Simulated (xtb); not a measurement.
Intended: C4H9Cl3Sn, singlet, geometry from GFN2-xTB (such geometries of metal compounds can be far from the true shape), xtb with GFN2-xTB.

The xtb input:
```
$ xtb mol.xyz --gfn 2 --chrg 1 --uhf 0 --json

# file mol.xyz
17

C     -4.39186046    -0.36271527    -0.12209630
C     -2.97975254    -0.39734081    -0.68999203
C     -2.18587318    -1.58037032    -0.14581249
C     -0.80115302    -1.68762794    -0.71354593
Sn     0.58388813    -0.00659587    -0.01644072
Cl     0.70422409     1.83088088    -1.47269867
Cl    -0.05877016     0.86869545     2.06551217
Cl     2.80112772    -0.71700956     0.26810920
H     -4.93380889    -1.26925862    -0.38393982
H     -4.93885832     0.48928349    -0.51664614
H     -4.36369763    -0.27910897     0.96171888
H     -2.46428360     0.53153745    -0.42727938
H     -3.02194787    -0.45831259    -1.77969678
H     -2.14983028    -1.52648620     0.94523797
H     -2.70967763    -2.50971708    -0.40169133
H     -0.27435719    -2.58008738    -0.38609232
H     -0.77799848    -1.60336543    -1.79658010
```

What the program printed (banner, timings and long lists left out):

```
   ID    Z sym.   atoms
    1    6 C      1-4
    2   50 Sn     5
    3   17 Cl     6-8
    4    1 H      9-17

           -------------------------------------------------
          |                Calculation Setup                |
           -------------------------------------------------

           -------------------------------------------------
          |                 G F N 2 - x T B                 |
           -------------------------------------------------

          ...................................................
          :                      SETUP                      :
          :.................................................:
          :  # basis functions                  65          :
          :  # atomic orbitals                  61          :
          :  # shells                           29          :
          :  # electrons                        49          :
          :  max. iterations                   250          :
          :  Hamiltonian                  GFN2-xTB          :
          :  restarted?                      false          :
          :  GBSA solvation                  false          :
          :  PC potential                    false          :
          :  electronic temp.          300.0000000     K    :
          :  accuracy                    1.0000000          :
          :  -> integral cutoff          0.2500000E+02      :
          :  -> integral neglect         0.1000000E-07      :
          :  -> SCF convergence          0.1000000E-05 Eh   :
          :  -> wf. convergence          0.1000000E-03 e    :
          :  Broyden damping             0.4000000          :
          :  net charge                          1          :
          :  unpaired electrons                  0          :
          ...................................................

 iter      E             dE          RMSdq      gap      omega  full diag
   1    -26.6300194 -0.266300E+02  0.793E+00    2.92       0.0  T
   2    -24.7803108  0.184971E+01  0.142E+01    6.15       1.0  T
   3    -28.2845793 -0.350427E+01  0.612E+00    2.90       1.0  T
   4    -28.5854827 -0.300903E+00  0.346E+00    2.69       1.0  T
   5    -28.6548684 -0.693857E-01  0.244E+00    2.49       1.0  T
   6    -28.6856758 -0.308075E-01  0.172E+00    2.57       1.0  T
   7    -28.6450817  0.405941E-01  0.209E+00    2.58       1.0  T
   8    -28.7116737 -0.665920E-01  0.112E+00    2.66       1.0  T
[...]
         :: total energy             -28.523058986466 Eh    ::
[...]
     1   6 C    3.962 --     2 C    1.031    10 H    0.977    11 H    0.963
                             9 H    0.944
     2   6 C    3.967 --     1 C    1.031     3 C    1.016    13 H    0.939
                            12 H    0.892
     3   6 C    3.979 --     4 C    1.107     2 C    1.016    14 H    0.924
                            15 H    0.848
     4   6 C    3.892 --     3 C    1.107    16 H    0.948    17 H    0.948
                             5 Sn   0.371     6 Cl   0.129     8 Cl   0.128
                             7 Cl   0.123
     5  50 Sn   3.084 --     8 Cl   0.872     7 Cl   0.863     6 Cl   0.859
                             4 C    0.371
     6  17 Cl   1.386 --     5 Sn   0.859     8 Cl   0.175     7 Cl   0.174
                             4 C    0.129
     7  17 Cl   1.390 --     5 Sn   0.863     6 Cl   0.174     8 Cl   0.166
                             4 C    0.123
     8  17 Cl   1.362 --     5 Sn   0.872     6 Cl   0.175     7 Cl   0.166
                             4 C    0.128
     9   1 H    0.966 --     1 C    0.944
    10   1 H    0.991 --     1 C    0.977
    11   1 H    0.984 --     1 C    0.963
    12   1 H    0.971 --     2 C    0.892
    13   1 H    0.983 --     2 C    0.939
    14   1 H    0.983 --     3 C    0.924
    15   1 H    0.934 --     3 C    0.848
    16   1 H    0.986 --     4 C    0.948
    17   1 H    0.986 --     4 C    0.948
 ---------------------------------------------------------------------------

Topologies differ in total number of bonds
Writing topology from bond orders to xtbtopo.mol

molecular dipole:
                 x           y           z       tot (Debye)
 q only:       -2.486      -1.687      -0.658
   full:       -2.023      -1.617      -0.627       6.774
molecular quadrupole (traceless):
                xx          xy          yy          xz          yz          zz
 q only:       15.068       7.874      -3.862       2.721       1.910     -11.206
  q+dip:       13.466       8.863      -3.201       3.493       2.359     -10.265
   full:       13.697       9.965      -2.665       3.677       2.915     -11.032

           -------------------------------------------------
          | TOTAL ENERGY              -28.523058986466 Eh   |
          | GRADIENT NORM               0.042227304662 Eh/α |
          | HOMO-LUMO GAP               2.609950464651 eV   |
           -------------------------------------------------

normal termination of xtb
```

Problem. What went wrong, and how is it mended?

Solution. The charge was typed as 1. The run ends without an error, but with the wrong result: -28.52306 Eh against -29.02741 Eh for the correct input (316.5 kcal/mol). Signs: gradient norm 0.042 Eh/bohr in place of 0.000 Eh/bohr. Mend: --chrg 0.
```diff
-$ xtb mol.xyz --gfn 2 --chrg 1 --uhf 0 --json
+$ xtb mol.xyz --gfn 2 --chrg 0 --uhf 0 --json
```
